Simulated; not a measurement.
C₅H₁₅MoO₅⁻, that is Mo(OMe)5 with one electron more. The state is a singlet with charge -1. Geometry r2SCAN-D4/def2-SVP, that of the neutral doublet.

| atom | x (Å) | y (Å) | z (Å) |
| --- | --- | --- | --- |
| Mo1 | 0.215 | 0.120 | 0.013 |
| O2 | -1.614 | -0.185 | 0.585 |
| C3 | -2.139 | -0.929 | 1.649 |
| H4 | -1.443 | -1.732 | 1.954 |
| H5 | -3.108 | -1.377 | 1.361 |
| H6 | -2.319 | -0.280 | 2.528 |
| O7 | 2.013 | 0.190 | -0.671 |
| C8 | 2.482 | 0.738 | -1.869 |
| H9 | 1.763 | 0.557 | -2.692 |
| H10 | 3.457 | 0.294 | -2.137 |
| H11 | 2.619 | 1.832 | -1.769 |
| O12 | 0.683 | -1.403 | 1.026 |
| C13 | 1.905 | -2.107 | 1.115 |
| H14 | 2.692 | -1.623 | 0.514 |
| H15 | 1.756 | -3.141 | 0.759 |
| H16 | 2.221 | -2.145 | 2.172 |
| O17 | 0.274 | 1.790 | 0.832 |
| C18 | -0.699 | 2.618 | 1.421 |
| H19 | -0.743 | 3.578 | 0.880 |
| H20 | -0.422 | 2.819 | 2.470 |
| H21 | -1.691 | 2.135 | 1.387 |
| O22 | -0.365 | -0.089 | -1.770 |
| C23 | -1.634 | -0.361 | -2.320 |
| H24 | -1.606 | -1.333 | -2.843 |
| H25 | -1.883 | 0.422 | -3.058 |
| H26 | -2.411 | -0.386 | -1.537 |

In the def2 sets Mo takes a core potential; there is no spin–orbit coupling. A triplet lies near this restricted singlet, and broken spin symmetry wasn't tried. At PBE-D4/def2-TZVP, PBE0-D4/def2-TZVP, r2SCAN0-D4/def2-TZVP the highest occupied level of the charge -1 singlet lies above zero (up to 2.68 eV). Its loss leaves the charge 0 doublet, which lies 0.06 eV lower (vertical, at PBE-D4/def2-TZVP), but this difference is unsure: the singlet itself is doubtful (restricted singlet with a triplet 0.33 eV lower at the same geometry). At PBE0-D4/def2-TZVP a triplet of charge -1 lies 0.57 eV below the restricted singlet at the same geometry.

Problem. Estimate the orbital energies around the gap (eV) with PBE-D4/def2-TZVP, PBE0-D4/def2-TZVP, r2SCAN0-D4/def2-TZVP.

Solution. 
| orbital | PBE-D4/def2-TZVP | PBE0-D4/def2-TZVP | r2SCAN0-D4/def2-TZVP |
| --- | --- | --- | --- |
| HOMO−5 | -2.02 | -3.51 | -3.75 |
| HOMO−4 | -1.88 | -3.31 | -3.53 |
| HOMO−3 | -1.64 | -3.05 | -3.27 |
| HOMO−2 | -1.33 | -2.71 | -2.92 |
| HOMO−1 | -1.25 | -2.67 | -2.87 |
| HOMO | 2.68 | 1.25 | 1.10 |
| LUMO | 2.73 | 3.73 | 3.83 |
| LUMO+1 | 3.39 | 4.12 | 4.52 |
| LUMO+2 | 3.63 | 4.39 | 4.75 |
| LUMO+3 | 3.74 | 4.47 | 4.86 |
| LUMO+4 | 3.86 | 4.58 | 4.99 |
| LUMO+5 | 4.21 | 5.17 | 5.38 |

Wall-clock times with 26 atoms in the input: PBE-D4/def2-TZVP single point, 12 s; PBE0-D4/def2-TZVP single point, 25 s; r2SCAN0-D4/def2-TZVP single point, 31 s. They ran on 4 threads of Arm Neoverse V1. Launch command: `dft run in.yaml --threads 4 --pin off --events-out ev --progress --plain --max-ram 6963MiB`. The times give a sense of scale, and aren't a controlled comparison. The hosts were shared with other jobs. The program was a development build.
